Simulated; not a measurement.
Consider the redistribution: `[AlH2][CH2][GaH2]` + `C[SiH]([SiH3])[SbH2]` → `C[SiH]([AlH2])[SbH2]` + `[SiH3][CH2][GaH2]`.

Isolated molecules relaxed with PBE0-D4/def2-TZVP; ΔE leaves out vibrations. CBS: MP2 limit from def2 TZ/QZ plus the TZ coupled-cluster correction, frozen cores. Functionals use def2-TZVPP. Elements past krypton have def2 core potentials. For Ga, Sb outer-core shells are correlated without core-valence functions, which leaves a few kJ/mol of doubt a bond. Scalar relativity is left out up to krypton.

(1) Is it downhill or uphill in electronic energy at CCSD(T)/CBS, and by how much? (An estimate is asked.)

(2) What do these levels give: LDA (SPW92), PBE-D4, BLYP-D4, r2SCAN0-D4, r2SCAN, MP2/def2-SVP? (Best estimate.)

Largest T1 diagnostic among the species: 0.014.

## Answers

(1) The calculation gave: Nearly level: ΔE = -0.01 eV.

(2) The program gave: LDA (SPW92) -0.15, PBE-D4 -0.08, BLYP-D4 0.04, r2SCAN0-D4 -0.03, r2SCAN -0.03, MP2/def2-SVP 0.08 eV.

In def2-TZVPP, CCSD(T) changes the Hartree–Fock value by −0.18 eV (the triples alone add −0.03 eV) and MP2 changes it by −0.18 eV. Leaving LDA and LC-ωPBE aside and taking each functional with its dispersion term where it has one, the values, not all of them listed here, spread over 0.15 eV, from PBE-D4 to CAM-B3LYP-D4. LDA lies −0.09 eV from PBE without D4. At CCSD(T), def2-SVP lies +0.07 eV from the extrapolated value and def2-TZVPP +0.01 eV.

Wall times of runs on species here (9 to 13 atoms): BLYP-D4/def2-TZVPP single point (4 runs), 1.2 to 3.5 s each; PBE0-D4/def2-TZVP vibrational analysis (4 runs), 72 s to 5.2 min each. They ran on 2 to 4 threads of various AMD EPYC, Arm Neoverse and Intel Xeon processors (where recorded). Some hosts were shared, so the times are rough. The program was a development build.
